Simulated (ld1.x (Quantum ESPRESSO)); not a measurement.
## einsteinium (Es): excitation energies, all-electron against TM

Es, norm-conserving Troullier–Martins (Kleinman–Bylander form), made with ld1.x (Quantum ESPRESSO) 7.5 (PBE, fully relativistic). Core [Xe] 4f14 5d10, reference 5f11 6s2 6p6 6d0 7s0.5 7p0 (charge +1.5). Waves: 6p (bound): rc 2.75 bohr; 6d (bound, empty): rc 2.20 bohr; 5f (bound): rc 0.85 bohr; 6s (bound): rc 1.65 bohr. Local part: the s channel. Core correction: Bessel-smoothed model core inside 0.80 bohr.

Open shells are filled in proportion to 2j + 1 (rel_dist='average').

Occupied shells without a wave of their own: 7s. They enter only through the test configuration that unscreens the potential, and ld1.x also counts them in the model core charge.

Energies are relative to the spin-unpolarised reference configuration 5f11 6s2 6p6 6d0 7s0.5 7p0; without spin polarisation the order of configurations can differ from experiment. Not all tests gave a result: 1 of 7 tests not solved or not reliable.

ld1.x takes every shell without a wave as core, so the model core holds the 7s electrons as well and exchange and correlation see them twice. This cancels in the reference configuration, but the file is broken for other ones, and its errors say nothing about a proper core correction.

| valence configuration | charge | ΔE all-electron (eV) | error AE − PS (meV) |
| --- | --- | --- | --- |
| 5f11 6s2 6p6 6d0 7s2 7p0 | 0 | -12.166 | +305 |
| 5f11 6s2 6p6 6d0 7s0 7p0 | +2 | 7.016 | -232 |
| 5f11 6s2 6p6 6d0 7s1.5 7p0 | +0.5 | -9.504 | +266 |
| 5f11 6s2 6p6 6d1 7s0 7p0 | +1 | -2.319 | -175 |
| 5f11 6s2 6p5 6d0 7s2 7p0 | +1 | 18.944 | +613 |
| 5f10 6s2 6p6 6d0 7s2 7p0 | +1 | -1.831 | +745 |

Levels in the configuration 5f11 6s2 6p6 6d0 7s2 7p0:

| level | all-electron (eV) | pseudo (eV) |
| --- | --- | --- |
| 5f j=5/2 | -5.395 | -5.034 |
| 5f j=7/2 | -3.616 | -3.275 |
| 6s j=1/2 | -57.821 | -57.489 |
| 6p j=1/2 | -35.221 | -34.902 |
| 6p j=3/2 | -21.474 | -21.170 |
| 7s j=1/2 | -4.027 | -4.048 |

A Bessel basis up to 400 Ry misses an occupied level by 1.07 Ry, so cutoffs and ghosts were not judged. The potential misses its own reference levels by up to 0.4 eV.

Timing: the run behind this needed 4.2 s on one thread (processor not recorded).
